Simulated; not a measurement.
Species: Si48H52 piece of the [110] wire, charge 0, multiplicity 1, gas phase. Level: PBE-D3(BJ)/def2-SVP.  1 Ha = 27.2114 eV.

```tsv
state (all at the geometry of the parent)	total energy (Ha)
parent, N electrons	-13916.57627
N − 1 electrons	-13916.32006
N + 1 electrons	-13916.62898
```

The Kohn–Sham HOMO–LUMO gap of the parent is 3.30 eV, and the atom farthest from the centroid lies 7.7 Å from it.

Problem. Work out the vertical ionisation energy, the vertical electron affinity and the fundamental gap. Read what the fundamental gap exceeds the Kohn–Sham gap by as a charging energy e²/C, and give C and the radius of a conducting sphere of that capacitance.

Solution. IE = E(N − 1) − E(N) = 0.25621 Ha = 6.97 eV. EA = E(N) − E(N + 1) = 0.05271 Ha = 1.43 eV. Both are measured against an electron at rest far away. Fundamental gap IE − EA = 5.54 eV. The basis has no diffuse functions, which puts the anion too high, so the affinity is too small and the gap too large. Charging energy U = 5.54 − 3.30 = 2.24 eV. C = e²/U = 0.1602 aF·eV / 2.24 eV = 0.072 aF. A sphere has C = 4πε₀R, so R = 14.40 eV·Å / U = 6.4 Å, against 7.7 Å to the farthest nucleus. The reading is a model: it holds as far as a semilocal functional adds the electron as a classical charge, and a dielectric around the species lowers U.
